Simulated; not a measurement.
CH9AlSiSn can be A, `C[SiH2][AlH][SnH3]`, or B, `[CH3][SnH]([AlH2])[SiH3]`.

Isolated molecules relaxed with PBE0-D4/def2-TZVP; ΔE leaves out vibrations. CCSD(T)/CBS adds triple-zeta CCSD(T) − MP2 to the extrapolated MP2 energy (def2 sets, frozen cores). Functionals use def2-TZVPP. B3LYP here is the variant with VWN-RPA as its local correlation; programs differ in this. def2 core potentials past Kr. For Sn outer-core shells are correlated without core-valence functions, which leaves a few kJ/mol of doubt a bond. One conformer a species, not always the lowest.

A:

```xyz
13

C    -0.4403    2.0718   -0.2820
Si    0.4226    0.9373   -1.5110
Al    0.7707   -1.3346   -0.6402
Sn   -0.2772   -2.0251    1.7109
H     0.1585    2.1908    0.6238
H    -0.6056    3.0616   -0.7126
H    -1.4087    1.6599    0.0107
H     1.7305    1.5370   -1.9161
H    -0.3949    0.8447   -2.7604
H     1.6166   -2.4166   -1.4450
H    -1.6476   -1.0801    2.1215
H     0.8462   -1.7856    2.9848
H    -0.7708   -3.6612    1.8157
```

B:

```xyz
13

C     1.427   -1.478   -0.519
Sn    0.042    0.172   -0.632
Al   -2.505   -0.571   -0.741
Si    0.471    1.682    1.407
H     2.445   -1.098   -0.443
H     1.206   -2.087    0.358
H     1.342   -2.097   -1.412
H     0.476    1.103   -2.010
H    -3.625    0.438   -1.245
H    -2.946   -2.022   -0.261
H    -0.371    2.908    1.352
H     1.899    2.097    1.481
H     0.139    0.955    2.664
```

**Question.** Which isomer does CCSD(T)/CBS put lower? Give the gap. (An estimate is asked.)

**Answer.** The calculation gave: B, by 14.3 kJ/mol.

**Question.** Give E(B) − E(A) in kJ/mol with B2PLYP, PBE-D4, B3LYP, B3LYP-D4, r2SCAN-D4, CCSD/def2-TZVPP, ωB97M-V. (Best estimate.)

**Answer.** The calculation gave: B2PLYP -9.8, PBE-D4 -0.7, B3LYP -5.7, B3LYP-D4 -7.1, r2SCAN-D4 -2.4, CCSD/def2-TZVPP -7.1, ωB97M-V -7.4. None reverses the order clearly.

Largest T1 diagnostic: 0.013.

Wall-clock times of runs on species here (13 atoms): PBE-D4/def2-TZVPP single point (2 runs), 2.5 to 3.6 s each; r2SCAN-D4/def2-TZVPP single point (2 runs), 3.9 to 7 s each; B3LYP-D4/def2-TZVPP single point (2 runs), 5.5 to 7.5 s each; B97M-V/def2-TZVPP single point, 15 s; PBE0-D4/def2-TZVP relaxation (2 runs), 50 s to 1.8 min each; CCSD(T)/def2-TZVPP single point (2 runs), 2.8 to 5.2 min each. They ran on 4 threads of Arm Neoverse V1 or Intel Xeon Platinum 8488C (where recorded). Some hosts were shared with other jobs. The program was a development build.
